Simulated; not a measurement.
`C[CH](C)[Sn][F]` + CH₃SH → `C[S][Sn][F]` + propane at 500 K and 1 bar (ligand exchange at the Sn–C bond).

Computed with an electronic-structure code on PBE0-D4/def2-TZVP structures; ΔE is electronic, products minus reactants. CCSD(T)/CBS adds triple-zeta CCSD(T) − MP2 to the extrapolated MP2 energy (def2 sets, frozen cores). This one scheme is used for every species. def2 core potentials past Kr. For Sn outer-core shells are correlated without core-valence functions, which leaves a few kJ/mol of doubt a bond. Each species was taken in one conformer, which may not be the lowest.

```
          species  CCSD(T)/CBS energy (Eh)  H − E (kJ/mol)  S (J/(mol·K))
`C[CH](C)[Sn][F]`               -432.22802           295.0          439.2
            CH₃SH               -438.22835           145.1          283.7
    `C[S][Sn][F]`               -751.53065           144.6          392.2
            `CCC`               -118.98051           304.1          314.1
```

H − E and S are ideal-gas, rigid-rotor, harmonic terms from PBE0-D4/def2-TZVP, for one conformer and one mirror image of each species. 1 Eh = 2625.50 kJ/mol, R = 8.31446 J/(mol·K).

**Question.** By hand: ΔE, ΔH, ΔS and ΔG.

**Answer.** ΔE = (-751.53065) + (-118.98051) − (-432.22802) − (-438.22835) = -0.05479 Eh = -143.9 kJ/mol. Δ(H − E) = 144.6 + 304.1 − 295.0 − 145.1 = 8.6, so ΔH = -135.3 kJ/mol. ΔS = 392.2 + 314.1 − 439.2 − 283.7 = -16.6 J/(mol·K). ΔG = -135.3 − 500 × (-16.6)/1000 = -127.0 kJ/mol.

**Question.** By hand: the equilibrium constant, and the temperature at which ΔG would vanish if ΔH and ΔS stayed fixed.

**Answer.** log₁₀ K = −ΔG/(RT ln 10) = 13.3. ΔG = 0 at ΔH/ΔS = 8151 K, far beyond where these terms or the molecules hold.

ΔH outweighs TΔS. A doubt of 5 kJ/mol in ΔE shifts log₁₀ K by 0.5 here. Other conformers and mirror images would add mixing entropy, several J/(mol·K) or more a flexible species. Modes under 60 cm⁻¹, often nearly free rotors, make the harmonic entropy too high. These are equilibria of isolated gas molecules and say nothing of rates. Largest T1 diagnostic: 0.016 (customary marks: 0.02 for closed shells, 0.045 for open ones).

Wall times of runs on species here (6 to 12 atoms): PBE0-D4/def2-TZVP relaxation (4 runs), 2.7 to 37 s each; PBE0-D4/def2-TZVP vibrational analysis (4 runs), 7.5 s to 3.4 min each. They ran on 2 to 4 threads of Arm Neoverse V2 or Intel Xeon 6975P-C (where recorded). Some hosts were shared, so the times are rough. The program was a development build.
